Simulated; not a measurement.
`C[Se]B(F)F` + `CNC` → `CN(C)B(F)F` + `C[SeH]` at 700 K and 1 bar (ligand exchange at a B–Se bond).

Computed with an electronic-structure code on PBE0-D4/def2-TZVP structures; ΔE is electronic, products minus reactants. CBS: MP2 limit from def2 TZ/QZ plus the TZ coupled-cluster correction, frozen cores. For Se outer-core shells are correlated without core-valence functions, which leaves a few kJ/mol of doubt a bond. Scalar relativity is left out up to krypton. One conformer a species, not always the lowest.

| species | CCSD(T)/CBS energy (Eh) | H − E (kJ/mol) | S (J/(mol·K)) |
| --- | --- | --- | --- |
| `C[Se]B(F)F` | -2665.08866 | 190.7 | 440.9 |
| `CNC` | -135.00321 | 296.9 | 352.4 |
| `CN(C)B(F)F` | -358.96075 | 324.2 | 452.1 |
| `C[SeH]` | -2441.15625 | 157.6 | 325.3 |

H − E and S are ideal-gas, rigid-rotor, harmonic terms from PBE0-D4/def2-TZVP, for one conformer and one mirror image of each species. 1 Eh = 2625.50 kJ/mol, R = 8.31446 J/(mol·K).

Problem. By hand: ΔE, ΔH, ΔS and ΔG.

Solution. ΔE = (-358.96075) + (-2441.15625) − (-2665.08866) − (-135.00321) = -0.02513 Eh = -66.0 kJ/mol. Δ(H − E) = 324.2 + 157.6 − 190.7 − 296.9 = -5.8, so ΔH = -71.8 kJ/mol. ΔS = 452.1 + 325.3 − 440.9 − 352.4 = -15.9 J/(mol·K). ΔG = -71.8 − 700 × (-15.9)/1000 = -60.7 kJ/mol.

Problem. By hand: the equilibrium constant, and the temperature at which ΔG would vanish if ΔH and ΔS stayed fixed.

Solution. log₁₀ K = −ΔG/(RT ln 10) = 4.5. ΔG = 0 at ΔH/ΔS = 4516 K, far beyond where these terms or the molecules hold.

ΔH outweighs TΔS. A doubt of 5 kJ/mol in ΔE shifts log₁₀ K by 0.4 here. Other conformers and mirror images would add mixing entropy, several J/(mol·K) or more a flexible species. These are equilibria of isolated gas molecules and say nothing of rates. Largest T1 diagnostic: 0.011 (customary marks: 0.02 for closed shells, 0.045 for open ones).

Wall-clock times of runs on species here (6 to 12 atoms): PBE0-D4/def2-TZVP relaxation (4 runs), 9.5 to 30 s each; PBE0-D4/def2-TZVP vibrational analysis (4 runs), 43 s to 3.2 min each. They ran on 2 to 4 threads of Arm Neoverse V1 (where recorded). Some hosts were shared, so the times are rough. The program was a development build.
